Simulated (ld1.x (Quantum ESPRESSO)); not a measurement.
**BLYP PAW dataset for gallium (Ga), scalar-relativistic all-electron reference.**

The input file (ld1.x (Quantum ESPRESSO) 7.5):

```
&input
   title='Ga', zed=31., rel=1, dft='BLYP', iswitch=3,
   config='[Ar] 3d10 4s1.5 4p1.5',
   nld=3, rlderiv=1.90, eminld=-3.0, emaxld=5.0, deld=0.02
 /
 &inputp
   pseudotype=3, lpaw=.true., tm=.true., lloc=-1, rcloc=1.65,
   nlcc=.true., rcore=0.75,
   which_augfun='BG', rmatch_augfun=0.80,
   file_pseudopw='Ga.UPF', file_wfcaegen='ae.wfc', file_wfcncgen='nc.wfc', file_beta='beta', file_chi='chi', file_wfcusgen='us.wfc'
 /
6
4S  1  0   1.50   0.00  1.35  1.45  0.0
4S  1  0   0.00   0.95  1.35  1.45  0.0
4P  2  1   1.50   0.00  1.50  1.75  0.0
4P  2  1   0.00   1.95  1.50  1.75  0.0
3D  3  2  10.00   0.00  0.90  1.25  0.0
3D  3  2   0.00  -1.15  0.90  1.25  0.0
 &test
   configts(1)='3d10 4s1.5 4p1.5'
 /
```

Command:

```bash
ld1.x < Ga.in > Ga.out
```

Resulting log (shortened: banner, matrices, multipoles, cross overlaps and the repeated all-electron block are left out):

```
[... start of the log left out ...]
     [... 1 repeated lines left out ...]
     WARNING: using Bloechl style augmentation functions is not a good idea, as analytical overlap are not implemented in pwscf: use BESSEL or GAUSS instead.
     [... 1 repeated lines left out ...]
     WARNING: using Bloechl style augmentation functions is not a good idea, as analytical overlap are not implemented in pwscf: use BESSEL or GAUSS instead.
     [... 1 repeated lines left out ...]
     WARNING: using Bloechl style augmentation functions is not a good idea, as analytical overlap are not implemented in pwscf: use BESSEL or GAUSS instead.
     Gaussians generated with zeta:    49.438477

     Estimated PAW energy = -278.266197 Ryd

     ------------------- End of pseudopotential generation -------------------

     Computing logarithmic derivative in   1.91034

       Warning: n=1, l=0 expected 0 nodes, found 1
       Setting wfc to zero for this iteration
       (This warning will only be printed once per wavefunction)

       Zero norm: self consistency problem; state:  2 (l=  0, j=0.0)

       Warning: n=3, l=2 expected 0 nodes, found 1
       Setting wfc to zero for this iteration
       (This warning will only be printed once per wavefunction)

       Zero norm: self consistency problem; state:  2 (l=  0, j=0.0)
       Zero norm: self consistency problem; state:  1 (l=  2, j=0.0)
       Zero norm: self consistency problem; state:  2 (l=  0, j=0.0)

 %%%%%%%%%%%%%%%%%%%%%%%%%%%%%%%%%%%%%%%%%%%%%%%%%%%%%%%%%%%%%%%%%%%%%%%%%%%%%%
     Error in routine new_paw_hamiltonian (1):
     negative rho
 %%%%%%%%%%%%%%%%%%%%%%%%%%%%%%%%%%%%%%%%%%%%%%%%%%%%%%%%%%%%%%%%%%%%%%%%%%%%%%

     stopping ...
```

The run stopped because the pseudo-density turned negative during the self-consistent test, most likely because a state had been found with a wrong node count and its wave set to zero before.

The run took about 0.59 s on one core of a shared server CPU.
